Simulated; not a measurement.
One change: `CO[SiH](N)F` becomes `CN[SiH](F)OC`.

PBE0-D4/def2-TZVP geometries, multiplicity 1. Each molecule was computed in one conformer, which needn't be the lowest.

```tsv
property	`CO[SiH](N)F`
LUMO energy (B3LYP/def2-TZVPP) / eV	0.64
HOMO–LUMO gap (PBE/def2-TZVPP) / eV	6.56
size of the dipole moment (PBE/def2-TZVPP) / D	0.88
HOMO energy (PBE0/def2-TZVPP) / eV	-7.92
HOMO–LUMO gap (PBE0/def2-TZVPP) / eV	8.91
LUMO energy (PBE0/def2-TZVPP) / eV	0.99
```

(1) What does the change do to each property? (Estimate.)

## Answers

(1) Computed: 
```json
{"property": "LUMO energy (B3LYP/def2-TZVPP) / eV", "`CN[SiH](F)OC`": "0.60", "shift": "-0.04"}
{"property": "HOMO–LUMO gap (PBE/def2-TZVPP) / eV", "`CN[SiH](F)OC`": "5.82", "shift": "-0.74"}
{"property": "size of the dipole moment (PBE/def2-TZVPP) / D", "`CN[SiH](F)OC`": "2.38", "shift": "1.50"}
{"property": "HOMO energy (PBE0/def2-TZVPP) / eV", "`CN[SiH](F)OC`": "-7.14", "shift": "0.78"}
{"property": "HOMO–LUMO gap (PBE0/def2-TZVPP) / eV", "`CN[SiH](F)OC`": "8.06", "shift": "-0.85"}
{"property": "LUMO energy (PBE0/def2-TZVPP) / eV", "`CN[SiH](F)OC`": "0.92", "shift": "-0.07"}
```

With PBE0 the HOMO rises by 0.78 eV and the LUMO falls by 0.07 eV, so the gap narrows by about 0.85 eV. PBE moves the HOMO by 0.66 eV and ωB97M-V by 0.85 eV. Dipoles are sizes alone; their direction can turn.

B3LYP here is the variant with VWN-RPA as its local correlation; programs differ in this.

Positive LUMOs are unbound, so they and the gaps depend on the basis.

Wall times of runs on species here (11 to 14 atoms): PBE0-D4/def2-TZVPP single point (2 runs), 1.5 to 2.1 s each on 2 to 4 threads, plus one NVIDIA H100 GPU for one of the runs; PBE0-D4/def2-TZVP vibrational analysis, 87 s on 4 threads. The processor was AMD EPYC 7R13 (where recorded). Some hosts and some GPUs were shared, so the times are rough. The program was a development build.
